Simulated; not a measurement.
Input:
A basis named .json is the Basis Set Exchange file of that set.

Input:
```yaml
crystal:
  periodic: [false, false, false]
  atoms:
    - {symbol: Te, position_ang: [-0.00016315, -0.22127057, 0.12767449]}
    - {symbol: F, position_ang: [-1.91165551, -0.25385779, -0.29829245]}
    - {symbol: F, position_ang: [0.00103462, 1.40321533, -0.80966397]}
    - {symbol: F, position_ang: [1.91156352, 0.12909464, 0.37028156]}
basis:
  gaussian:
    orbitals: def2-QZVPP.json
hamiltonian:
  xc: pbe
magnetization: {spin_polarized: true, initial_magnetization: 1}
correlation: {method: rpa, electrons: outside_noble_gas}
```

**Question.** Which total energy does the run end on?

**Answer.** -566.89471 Eh (RPA@PBE/def2-QZVPP). The basis has 253 functions.

It need not be the lowest isomer of its formula.
